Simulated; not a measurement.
Results of a calculation; reference values are marked as such.
The radium ion Ra45+, 43 electrons, occupied as [Ar] 3d10 4s2 4p5.75 4d7 5d0.25 (fractional occupations, a model configuration). Level of theory: scalar-relativistic Kohn-Sham, LDA (Slater exchange, Perdew-Wang correlation), spin-unpolarised, spherical densities, finite nucleus; Fermi nuclear charge, rms radius 5.7211 fm (a radial shooting solver on a logarithmic mesh with Libxc functionals).

Radial electron density D(r) = 4 pi r^2 rho(r):

```
   r/bohr * D(r) (the largest magnitude, 170, reaches the edge; | marks zero)
  0.00108 |     *
 0.001227 |      *
 0.001395 |        *
 0.001598 |         *
 0.001816 |           *
 0.002064 |             *
 0.002346 |               *
 0.002666 |                  *
  0.00303 |                     *
 0.003444 |                       *
 0.003914 |                          *
 0.004449 |                             *
 0.005056 |                                *
 0.005747 |                                  *
 0.006531 |                                     *
 0.007423 |                                      *
 0.008437 |                                       *
 0.009589 |                                       *
   0.0109 |                                       *
  0.01249 |                                      *
  0.01419 |                                     *
  0.01613 |                                   *
  0.01833 |                                   *
  0.02083 |                                   *
  0.02368 |                                     *
  0.02691 |                                         *
  0.03059 |                                             *
  0.03477 |                                                 *
  0.03951 |                                                     *
  0.04491 |                                                      *
  0.05104 |                                                     *
  0.05801 |                                                 *
  0.06593 |                                             *
  0.07494 |                                          *
  0.08517 |                                          *
  0.09758 |                                             *
   0.1109 |                                                *
    0.126 |                                                 *
   0.1433 |                                              *
   0.1628 |                                      *
   0.1851 |                            *
   0.2103 |                      *
    0.239 |                   *
   0.2717 |                    *
   0.3088 |                     *
   0.3509 |                  *
   0.3989 |             *
   0.4533 |        *
   0.5152 |   *
   0.5856 | *
   0.6656 |*
   0.7625 *
   0.8667 *
    0.985 *
    1.119 *
    1.272 *
    1.446 *
```

D(r) has 4 maxima, at r = 0.00936, 0.0449, 0.122, 0.301 bohr, and minima at 0.0185, 0.0805, 0.243 bohr, inside which lie 1.85, 10.97, 29.26 electrons.

Timing: the run behind this needed 0.15 s (wall time) on one thread (processor not recorded).
